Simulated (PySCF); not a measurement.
The aim was a calculation of H₃P, charge +1, doublet, geometry from GFN2-xTB (a state made from the parent by changing its charge; the spin is typed, not shown lowest) with HF/cc-pVTZ run with PySCF.

The PySCF input:
```python
from pyscf import gto, scf

mol = gto.M(
    atom='''
P 
H  1 1.387118
H  1 1.387118 2 114.050269
H  1 1.387118 2 114.050269 3 -133.461890
''',
    basis='cc-pvtz',
    charge=1,
    spin=3,
    verbose=4,
)

mf = scf.UHF(mol)
mf.kernel()
mf.analyze()
```

Output, abridged:

```
PySCF version 2.14.0

[INPUT] verbose = 4
[INPUT] num. atoms = 4
[INPUT] num. electrons = 17
[INPUT] charge = 1
[INPUT] spin (= nelec alpha-beta = 2S) = 3
[INPUT] symmetry False subgroup None
[INPUT] Mole.unit = angstrom
[INPUT] Symbol           X                Y                Z      unit          X                Y                Z       unit  Magmom
[...]
nuclear repulsion = 17.8493554647491
number of shells = 27
number of NR pGTOs = 107
number of NR cGTOs = 76
basis = cc-pvtz
ecp = {}

******** <class 'pyscf.scf.uhf.UHF'> ********
method = UHF
initial guess = minao
damping factor = 0
level_shift factor = 0
DIIS = <class 'pyscf.scf.diis.CDIIS'>
diis_start_cycle = 1
diis_space = 8
diis_damp = 0
SCF conv_tol = 1e-09
SCF conv_tol_grad = None
SCF max_cycles = 50
direct_scf = True
direct_scf_tol = 1e-13
number electrons alpha = 10  beta = 7
Set gradient conv threshold to 3.16228e-05
init E= -342.244723672723

cycle= 1 E= -341.652904605559  delta_E= 0.592  |g|= 0.326  |ddm|=  8.6

cycle= 2 E= -341.774771614196  delta_E= -0.122  |g|= 0.11  |ddm|=  5.7

cycle= 3 E= -341.78859601561  delta_E= -0.0138  |g|= 0.0502  |ddm|= 0.654

cycle= 4 E= -341.795576914071  delta_E= -0.00698  |g|= 0.0252  |ddm|= 0.55
cycle= 5 E= -341.798555135407  delta_E= -0.00298  |g|= 0.0135  |ddm|= 0.326
cycle= 6 E= -341.799715089041  delta_E= -0.00116  |g|= 0.0101  |ddm|= 0.147
cycle= 7 E= -341.800753997114  delta_E= -0.00104  |g|= 0.00718  |ddm|= 0.183
cycle= 8 E= -341.801552911869  delta_E= -0.000799  |g|= 0.00299  |ddm|= 0.241
cycle= 9 E= -341.80166234277  delta_E= -0.000109  |g|= 0.00134  |ddm|= 0.0926
cycle= 10 E= -341.801671617423  delta_E= -9.27e-06  |g|= 0.000653  |ddm|= 0.0135
cycle= 11 E= -341.801674810855  delta_E= -3.19e-06  |g|= 0.000323  |ddm|= 0.0178
cycle= 12 E= -341.801675173747  delta_E= -3.63e-07  |g|= 0.000113  |ddm|= 0.00236
cycle= 13 E= -341.80167523499  delta_E= -6.12e-08  |g|= 3.65e-05  |ddm|= 0.0025
cycle= 14 E= -341.801675238427  delta_E= -3.44e-09  |g|= 1.07e-05  |ddm|= 0.000165
cycle= 15 E= -341.801675238698  delta_E= -2.71e-10  |g|= 3.59e-06  |ddm|= 5.69e-05
Extra cycle  E= -341.801675238722  delta_E= -2.36e-11  |g|= 2.16e-06  |ddm|= 7.43e-06
converged SCF energy = -341.801675238722  <S^2> = 3.7662959  2S+1 = 4.0081397
**** SCF Summaries ****
Total Energy =                        -341.801675238721600
Nuclear Repulsion Energy =              17.849355464749053
One-electron Energy =                 -502.102707555772554
[...]
spin_pop of  0 P 4f-2      0.00048
spin_pop of  0 P 4f-1      0.00060
spin_pop of  0 P 4f+0      0.00097
spin_pop of  0 P 4f+1      0.00143
spin_pop of  0 P 4f+2      0.00033
spin_pop of  0 P 4f+3      0.00006
spin_pop of  1 H 1s       -0.04221
spin_pop of  1 H 2s       -0.00120
spin_pop of  1 H 3s        0.00033
spin_pop of  1 H 2px      -0.00047
spin_pop of  1 H 2py       0.00108
spin_pop of  1 H 2pz       0.00045
spin_pop of  1 H 3px      -0.00006
spin_pop of  1 H 3py       0.00009
spin_pop of  1 H 3pz       0.00008
spin_pop of  1 H 3dxy      0.00001
spin_pop of  1 H 3dyz      0.00011
spin_pop of  1 H 3dz^2     0.00008
spin_pop of  1 H 3dxz      0.00002
spin_pop of  1 H 3dx2-y2   -0.00009
spin_pop of  2 H 1s        0.57189
spin_pop of  2 H 2s        0.01586
spin_pop of  2 H 3s        0.00942
spin_pop of  2 H 2px       0.00417
spin_pop of  2 H 2py       0.00618
spin_pop of  2 H 2pz       0.00224
spin_pop of  2 H 3px       0.00007
spin_pop of  2 H 3py       0.00023
spin_pop of  2 H 3pz       0.00052
spin_pop of  2 H 3dxy      0.00020
spin_pop of  2 H 3dyz      0.00013
spin_pop of  2 H 3dz^2     0.00047
spin_pop of  2 H 3dxz      0.00057
spin_pop of  2 H 3dx2-y2    0.00010
spin_pop of  3 H 1s        0.57188
spin_pop of  3 H 2s        0.01586
spin_pop of  3 H 3s        0.00942
spin_pop of  3 H 2px       0.00417
spin_pop of  3 H 2py       0.00518
spin_pop of  3 H 2pz       0.00324
spin_pop of  3 H 3px       0.00007
spin_pop of  3 H 3py       0.00011
spin_pop of  3 H 3pz       0.00064
spin_pop of  3 H 3dxy      0.00066
spin_pop of  3 H 3dyz      0.00052
spin_pop of  3 H 3dz^2     0.00011
spin_pop of  3 H 3dxz      0.00011
spin_pop of  3 H 3dx2-y2    0.00006
 ** Mulliken Spin Density (per atom)  **
spin density of  0 P =      1.81770
spin density of  1 H =     -0.04178
spin density of  2 H =      0.61205
spin density of  3 H =      0.61203
 ** Mulliken pop alpha/beta on meta-lowdin orthogonal AOs **
 ** Mulliken pop       alpha | beta **
In total            10.00000 | 7.00000
 ** Mulliken atomic charges   ( Nelec_alpha | Nelec_beta ) **
charge of  0P =      0.71573  (     8.05099      6.23328 )
charge of  1H =      0.11253  (     0.42284      0.46463 )
charge of  2H =      0.08587  (     0.76309      0.15104 )
charge of  3H =      0.08587  (     0.76308      0.15105 )

WARN: System has nonzero charge 1; the dipole moment is origin-dependent.
Location of origin: [0. 0. 0.]

Dipole moment(X, Y, Z, Debye):  0.27216, -0.35091,  0.15091
```

Q: Why isn't this the intended calculation, and what should change?

A: The spin was typed as 3, another state of the same parity. The run ends without an error, but with the wrong result: -341.80168 Eh against -342.17310 Eh for the correct input (233.1 kcal/mol). Signs: electrons (alpha, beta) 10, 7 in place of 9, 8; <S^2> 3.77 in place of 0.76. Mend: spin=1.
```diff
     charge=1,
-    spin=3,
+    spin=1,
 )
```
